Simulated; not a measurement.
C₅H₂MnN₅O, that is [Mn(H2O)(CN)5]- with one electron fewer. The state is a triplet with charge 0. Geometry PBE-D4/def2-SVP; atoms count from 1.

```
atom   x (Å)   y (Å)   z (Å)
 Mn1  -0.117  -0.457  -0.029
  O2  -1.538  -1.066   1.306
  H3  -2.469  -1.056   1.004
  H4  -1.490  -0.764   2.234
  C5   1.076  -0.497  -1.499
  N6   1.875  -0.601  -2.365
  C7   1.495   0.396   0.890
  N8   1.004  -0.442   1.636
  C9  -1.361  -1.122  -1.325
 N10  -2.209  -1.602  -1.992
 C11  -0.758   1.263  -0.386
 N12  -1.199   2.355  -0.484
 C13   2.452   1.377   0.625
 N14   3.239   2.217   0.386
```

The relaxed charge 0 triplet is spin-contaminated (final ⟨S²⟩ up to 2.15, 2.00 for a pure state).

(1) Estimate the Mulliken populations from the PBE0/def2-TZVP orbitals of the program.

(2) Where does the spin sit?

(3) And the Mayer bond orders between heavy atoms (over 0.3)?

Results:

(1) 
```tsv
atom	charge (e)	spin (α − β)	d electrons
Mn1	0.49	2.46	5.39
O2	-0.53	-0.01	–
H3	0.39	0.00	–
H4	0.38	0.00	–
C5	-0.27	-0.18	–
N6	-0.04	0.11	–
C7	0.38	-0.06	–
N8	-0.15	-0.12	–
C9	-0.22	-0.17	–
N10	-0.04	0.08	–
C11	-0.21	-0.25	–
N12	-0.04	0.16	–
C13	-0.21	-0.01	–
N14	0.07	-0.02	–
```
Mulliken values depend strongly on the basis.

(2) Summed by element: Mn 2.46, O -0.01, H 0.00, C -0.67, N 0.22, of 2 unpaired in all. Largest on single atoms: Mn1 2.46, C11 -0.25, C5 -0.18.

(3) Mn1–O2 0.40 (2.04 Å); Mn1–C5 0.85 (1.89 Å); Mn1–C7 0.50 (2.04 Å); Mn1–N8 0.74 (2.01 Å); Mn1–C9 0.84 (1.92 Å); Mn1–C11 0.95 (1.87 Å); C5–N6 2.90 (1.18 Å); C7–N8 1.95 (1.23 Å); C7–C13 1.07 (1.40 Å); C9–N10 2.93 (1.18 Å); C11–N12 2.91 (1.18 Å); C13–N14 2.89 (1.18 Å).
